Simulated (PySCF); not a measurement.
Ionisation energy of Ac⁵⁹⁺ by level of theory

Ac⁵⁹⁺ [Ar] 3d10 4s2 (1S) → Ac⁶⁰⁺ [Ar] 3d10 4s1 (2S), as a difference of total energies. Calculation: PySCF 2.14, in an uncontracted even-tempered set (18 s from 9.2 bohr⁻², ratio 2.5; 14 p from 12 bohr⁻², ratio 2.5; 7 d from 21 bohr⁻², ratio 2.5; 4 f from 53 bohr⁻², ratio 2.7; 4 g from 79 bohr⁻², ratio 2.7); scalar relativity by spin-free X2C-1e. Correlated levels: outer shells: [Ne] frozen; virtual orbitals above 40 to 60 times the deepest correlated orbital energy dropped. The calculations carry no spin-orbit coupling.

```json
{"method": "UHF", "ionisation energy (eV)": "4086.9"}
{"method": "LDA", "ionisation energy (eV)": "4097.0"}
{"method": "PBE", "ionisation energy (eV)": "4098.5"}
{"method": "PBE0", "ionisation energy (eV)": "4095.8"}
{"method": "r2SCAN", "ionisation energy (eV)": "4090.6"}
{"method": "BP86", "ionisation energy (eV)": "4097.2"}
{"method": "BHandHLYP", "ionisation energy (eV)": "4093.3"}
{"method": "MP2 (outer shells)", "ionisation energy (eV)": "4089.9"}
{"method": "SCS-MP2 (outer shells)", "ionisation energy (eV)": "4089.9"}
```

Task: How much does correlation contribute at MP2 (outer shells)?

Result: 4089.9 − (4086.9) = 3.0 eV, measured against UHF.

Breit and QED terms and the two-electron picture change are absent.

For comparison: 4093 ± 7 eV (theoretical estimate listed by NIST; NIST Atomic Spectra Database, ionization energies).
